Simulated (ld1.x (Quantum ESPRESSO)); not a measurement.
## radium: RRKJ pseudisation with Wu–Cohen, scalar-relativistic reference atom.

Input for ld1.x (Quantum ESPRESSO) 7.5:

```
&input
   title='Ra', zed=88., rel=1, dft='WC', iswitch=3,
   config='[Rn] 6d1 7s1 7p0',
   nld=3, rlderiv=4.45, eminld=-2.0, emaxld=5.0, deld=0.02
 /
 &inputp
   pseudotype=2, tm=.false., rho0=0.01, lloc=-1, rcloc=2.75,
   nlcc=.true., new_core_ps=.true.,
   file_pseudopw='Ra.UPF', file_wfcaegen='ae.wfc', file_wfcncgen='nc.wfc', file_beta='beta', file_chi='chi'
 /
3
7S  1  0   1.00   0.00  3.20  3.20  0.0
7P  2  1   0.00   0.00  4.00  4.00  0.0
6D  3  2   1.00   0.00  4.10  4.10  0.0
 &test
   configts(1)='6d1 7s1 7p0'
 /
```

Command:

```bash
ld1.x < Ra.in > Ra.out
```

The program printed (shortened: banner, matrices, multipoles, cross overlaps and the repeated all-electron block are left out):

```
[... start of the log left out ...]
     s(5P/5P) =  1.000000  <r> =   0.8255  <r2> =    0.7652  r(max) =   0.7673
     s(4D/4D) =  1.000000  <r> =   0.3843  <r2> =    0.1700  r(max) =   0.3491
     s(6S/6S) =  1.000000  <r> =   1.6747  <r2> =    3.1389  r(max) =   1.5071
     s(5D/5D) =  1.000000  <r> =   0.9959  <r2> =    1.1300  r(max) =   0.8804
     s(4F/4F) =  1.000000  <r> =   0.3877  <r2> =    0.1772  r(max) =   0.3081
     s(6P/6P) =  1.000000  <r> =   2.1030  <r2> =    4.9990  r(max) =   1.8407
     s(6D/6D) =  1.000000  <r> =   4.4661  <r2> =   24.5799  r(max) =   3.0730
     s(7S/7S) =  1.000000  <r> =   4.7872  <r2> =   25.9528  r(max) =   4.0966
     s(7P/7P) =  1.000000  <r> =   7.2198  <r2> =   60.0427  r(max) =   5.8134

     ------------------------ End of All-electron run ------------------------

     --------------------- Generating NC pseudopotential ---------------------

      Generating local potential from pseudized AE potential:
      Matching radius rcloc =   2.7500

      Local pseudo, rcloc= 2.781 Estimated cut-off energy=     3.25 Ry

      Computing core charge for nlcc:

       r > 3.23 : true rho core
      Core charge pseudized with two Bessel functions
      Integrated core pseudo-charge :   8.55
     Message from routine compute phi:
     negative determinant

      ld=   0.384768 f2ae -0.279517 faenor  0.151950
           0        1288        1287   99.252110668426212

 %%%%%%%%%%%%%%%%%%%%%%%%%%%%%%%%%%%%%%%%%%%%%%%%%%%%%%%%%%%%%%%%%%%%%%%%%%%%%%
     Error in routine compute_chi (1):
     n is too large
 %%%%%%%%%%%%%%%%%%%%%%%%%%%%%%%%%%%%%%%%%%%%%%%%%%%%%%%%%%%%%%%%%%%%%%%%%%%%%%

     stopping ...
```

The run stopped because the Bessel-function wave could not be built (negative determinant in compute_phi), and the routine for χ then failed on it.

The run took about 0.18 s on one core of a shared server CPU.
